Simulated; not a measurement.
Reactions of C$_{2}$H$_{8}$O$_{2}$Si, SMILES `C[SiH2]OCO`.

Calculated with an electronic-structure code (gas phase, PBE0-D4/def2-TZVP geometries, no zero-point term in ΔE). CCSD(T)/CBS is the MP2 limit (def2-TZVPP, def2-QZVPP) plus CCSD(T) − MP2 in def2-TZVPP, frozen cores. This one scheme is used for every species. Double bonds are as drawn, so ΔE can hold a change between cis and trans. Triplets are unrestricted, without spin–orbit coupling. def2 core potentials past Kr. For Ge, Sn outer-core shells are correlated without core-valence functions, which leaves a few kJ/mol of doubt a bond. Scalar relativity is left out up to krypton. One conformer a species, not always the lowest.

| reaction | HF/CBS(def2) (kcal/mol) | CCSD/CBS(def2) (kcal/mol) | CCSD(T)/CBS(def2) (kcal/mol) |
| --- | --- | --- | --- |
| `C[SiH2]OCO` → `CC(O)O[SiH3]` | 7.3 | 7.9 | 7.8 |
| `C[SiH2]OCO` → `OCOC[SiH3]` | 49.3 | 47.8 | 47.2 |
| `C[SiH2]OCO` + H₂ → `CO[SiH2]C` + H₂O | -17.4 | -17.1 | -16.3 |
| `C[SiH2]OCO` + `[CH3][SnH3]` → `OCO[SiH3]` + `C[CH2][SnH3]` | 15.4 | 16.3 | 16.4 |
| `C[SiH2]OCO` + silanol → `C[SiH2]O[SiH3]` + `OCO` | -7.3 | -5.8 | -5.4 |
| `C[SiH2]OCO` → `[CH2]` (triplet) + `OCO[SiH3]` | 81.0 | 115.0 | 117.8 |
| `C[SiH2]OCO` + `C/C(Cl)=C/F` → `C[SiH2]/C(Cl)=C\F` + `COCO` | 36.4 | 34.8 | 34.2 |
| `C[SiH2]OCO` → `COC[SiH2]O` | 15.9 | 14.0 | 13.8 |
| `C[SiH2]OCO` + `C[CH2][Ge][OH]` → `C[CH2][Ge][O]C` + `OCO[SiH3]` | 22.0 | 25.9 | 26.1 |
| `C[SiH2]OCO` + `CSSS` → `OCO[SiH2]S` + `CSSC` | -11.9 | -10.9 | -10.7 |

Largest T1 diagnostic: 0.014, for `C[CH2][Ge][O]C`.

Wall-clock times of runs on species here (2 to 13 atoms): PBE0-D4/def2-TZVPP single point (22 runs), 0.05 to 9.5 s each on 2 to 4 threads, plus one NVIDIA H100 GPU for 2 of the runs; PBE0-D4/def2-TZVP vibrational analysis (14 runs), 0.15 s to 9.3 min each on 2 to 4 threads, plus one NVIDIA H100 GPU for one of the runs. They ran on various AMD EPYC, Arm Neoverse and Intel Xeon processors (where recorded). Some hosts and some GPUs were shared, and the program was a development build.
